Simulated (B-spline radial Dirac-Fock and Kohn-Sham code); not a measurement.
Binding energies of S⁶⁺

System: the S⁶⁺ ion, [He] 2s2 2p6, inside a Watson sphere of charge -6 and radius 2.2 Å (a model of the Madelung potential; inside it an electron's potential energy is raised by 39.3 eV); nuclear rms radius 3.2611 fm (A = 32).

The run's input, task.json:

```json
{"items": [{
  "Z": 16,
  "q": 6,
  "cfg": [[1, 0, 2], [2, 0, 2], [2, 1, 6]],
  "A": 32,
  "rrms": 3.2611,
  "watson": [-6, 2.2],
  "do": ["binding"]
}]}
```

Run with: `python xray_run.py task.json out`

These are calculated numbers from a radial B-spline solver; the model is Dirac-Fock ΔSCF + Breit + QED. No correlation. Energies are counted from the vacuum level.

All terms are in eV, carry their sign (relaxation lowers the binding energy) and add up to the binding energy; ⟨r⟩ is the mean radius of the orbital in the initial state.

```
subshell  −ε (Koopmans)  relaxation  Breit  self-energy  vacuum polarisation  binding energy  ⟨r⟩ (bohr)
       K         2579.2      -20.90  -1.59        -0.72                 0.05          2556.0       0.097
      L1          307.4       -2.35  -0.08        -0.06                 0.00           304.9       0.471
      L2          244.6       -3.12  -0.14         0.01                 0.00           241.3       0.434
      L3          243.2       -3.07  -0.08         0.01                 0.00           240.1       0.436
```

For the deepest level, K (1s), the Breit terms make up -0.062 % of the binding energy, QED -0.026 % and orbital relaxation -0.818 %.

Spin-orbit splittings: 2p 1.24 eV.
